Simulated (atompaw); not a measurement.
Pseudopotential generation for americium: PAW (atompaw), PBEsol, scalar-relativistic.

atompaw 4.2.0.5 input, output lines left out:

```
Am 95
GGA-PBESOL scalarrelativistic loggrid 2001 logderivrange -2 5 176
7 7 6 5 0 0
7 0 1.75
7 1 0.25
6 2 0
5 3 7
0 0 0
c
c
c
c
c
c
v
c
c
c
c
c
v
c
c
c
v
c
v
3
3.00 2.30 2.05 2.25
y
0.15
n
y
1.3
n
y
0.2
n
y
2.35
n
custom rrkj gramschmidtortho sinc
4 0 troulliermartins
3.00
3.00
3.00
3.00
3.00
3.00
3.00
3.00
```

All-electron outer shells of the reference configuration (PBEsol, scalar-relativistic, ld1.x):

| shell | level (eV) | outermost node (bohr) | outermost maximum (bohr) |
| --- | --- | --- | --- |
| 6s | -51.33 | 0.73 | 1.26 |
| 6p | -23.33 | 0.83 | 1.52 |
| 7s | -4.18 | 1.66 | 3.39 |
| 5f | -2.97 | 0.41 | 0.96 |
| 6d | -1.51 | 1.01 | 2.42 |
| 7p | -1.12 | 2.14 | 5.06 |

Does this generation succeed?

No. atompaw 4.2.0.5 stopped with "atompaw: The overlap operator has at least one negative eigenvalue!": the overlap operator built from these waves and projectors is not positive definite.

Run time: the atompaw run behind this lasted 11 s of wall time on one thread (processor not recorded).
